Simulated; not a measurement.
Ru+, configuration [Ar] 3d10 4s2 4p5 4d7 4f1 (not the ground configuration). Calculated with a radial shooting solver on a logarithmic mesh with Libxc functionals: scalar-relativistic Kohn-Sham, exchange-only B88, spin-polarised, spherical densities, finite nucleus; open shells are filled with parallel spins first (spin-orbit coupling, left out, can overturn this in heavy ions); Fermi nuclear charge, rms radius 4.4809 fm.

Normalised radial functions P(r) = r R(r), r in bohr:

r           4p up  4p down  4d down
0.002165   0.0023   0.0024   0.0000
0.002981   0.0042   0.0042   0.0000
0.004105   0.0074   0.0074   0.0001
0.005653   0.0131   0.0131   0.0001
0.007785   0.0229   0.0230   0.0003
0.01072    0.0396   0.0397   0.0008
0.01476    0.0670   0.0672   0.0019
0.02033    0.1099   0.1102   0.0044
0.028      0.1720   0.1725   0.0102
0.03856    0.2516   0.2523   0.0227
0.0531     0.3325   0.3335   0.0483
0.07313    0.3741   0.3751   0.0961
0.1007     0.3108   0.3115   0.1747
0.1387     0.0863   0.0863   0.2819
0.191     -0.2658  -0.2670   0.3862
0.263     -0.5501  -0.5516   0.4156
0.3622    -0.4802  -0.4803   0.2823
0.4988     0.0466   0.0502  -0.0441
0.6869     0.7331   0.7374  -0.4661
0.946      1.0798   1.0776  -0.7843
1.303      0.8864   0.8829  -0.8430
1.794      0.4539   0.4561  -0.6708
2.471      0.1416   0.1463  -0.4092
3.402      0.0241   0.0262  -0.1831
4.686      0.0018   0.0022  -0.0538
6.453      0.0000   0.0001  -0.0088
8.886      0.0000   0.0000  -0.0007
12.24      0.0000   0.0000  0.0000
16.85      0.0000   0.0000  0.0000
23.21      0.0000   0.0000  0.0000

4p up: eigenvalue -64.703 eV, 2 radial nodes at r = 0.151, 0.488 bohr, <r> = 1.11 bohr, 90 % of the charge inside 1.64 bohr. 4p down: eigenvalue -60.946 eV, 2 radial nodes at r = 0.151, 0.487 bohr, <r> = 1.11 bohr, 90 % of the charge inside 1.65 bohr. 4d down: eigenvalue -18.519 eV, 1 radial node at r = 0.481 bohr, <r> = 1.54 bohr, 90 % of the charge inside 2.45 bohr.

The run behind this needed 0.4 s of wall time on one thread (processor not recorded).
